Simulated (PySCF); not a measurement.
The PySCF input:
```python
from pyscf import gto, scf, dft

mol = gto.Mole()
mol.atom = '''
    O    -0.59065691   -0.01900468    0.25930853
    O     0.59065691    0.01900468   -0.25930853
    H    -1.28947104   -0.03417302   -0.46351846
    H     1.28947104    0.03417302    0.46351846
'''
mol.basis = 'cc-pvdz'
mol.charge = 1
mol.spin = 1
mol.verbose = 5
mol.build()

mf = dft.UKS(mol)
mf.xc = 'blyp'
mf.kernel()
mf.analyze()
```

Problem. What is the computed total energy (BLYP/cc-pVDZ in PySCF)?

Solution. -151.163616 Ha

Problem. Estimate the HOMO energy that BLYP/cc-pVDZ returns for this input.

Solution. -16.25 eV

Problem. Estimate the number of basis functions that BLYP/cc-pVDZ returns for this input.

Solution. 38

Problem. Give the <S^2> at the level BLYP/cc-pVDZ.

Solution. 0.752

Problem. Estimate the nuclear repulsion energy that BLYP/cc-pVDZ returns for this input.

Solution. 39.3282 Eh

These values belong to the state on which the SCF converged, which isn't shown to be the lowest.
